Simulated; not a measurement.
The gradient vanishes at this geometry of O3Zr.

```xyz
4

O      1.7274     0.5453    -0.5333
Zr     0.2380     0.5893     0.4083
O     -1.3489    -0.0510    -0.5604
O     -0.7950    -1.0836     0.3653
```
Charge 0, spin multiplicity 1.

Task: Minimum or saddle, according to B3LYP (VWN5)-D3(BJ)/def2-TZVP with def2 ECPs, restricted?

Result: Minimum. Vibrational wavenumbers (cm⁻¹): 191, 221, 596, 599, 864, 930. The finite-difference Hessian keeps the D3 coordination weights fixed. Spin–orbit coupling is left out, which matters for heavy atoms. The multiplicity was held at 1; other spin states were not compared, and one may lie lower.
